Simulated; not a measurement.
The gradient vanishes at this geometry of C6H6O (drawn as O1C=CC=CC=C1).

```xyz
13

O      0.0000    -1.8127     0.0000
C      1.2064    -1.1691     0.0000
C      1.5235     0.1223     0.0000
C      0.6661     1.3066     0.0000
C     -0.6661     1.3066     0.0000
C     -1.5235     0.1223     0.0000
C     -1.2064    -1.1691     0.0000
H      1.9895    -1.9175     0.0000
H      2.5925     0.3031     0.0000
H      1.1812     2.2609     0.0000
H     -1.1812     2.2609     0.0000
H     -2.5925     0.3031     0.0000
H     -1.9895    -1.9175     0.0000
```
Charge 0, spin multiplicity 1.

**Question.** Minimum or saddle, according to PBE0-D3(BJ)/def2-TZVP, restricted?

**Answer.** First-order saddle, 127i cm⁻¹. Modes (cm⁻¹): 127i, 280, 380, 431, 482, 599, 739, 778, 793, 837, 885, 915, 943, 948, 952, 980, 980, 1123, 1246, 1297, 1328, 1396, 1450, 1457, 1684, 1728, 1768, 3178, 3189, 3195, 3206, 3220, 3224. The lowest imaginary mode moves mainly H12, H9, H8, H13, H10. Stepping along it and relaxing lowers the energy by 3.89 kcal/mol: the bonds are kept (that point against this one: sorted bond angles differing by up to 14°; C–C–O–C torsions 68° against 0°), and the point group is then Cs (minimum). The finite-difference Hessian keeps the D3 coordination weights fixed.
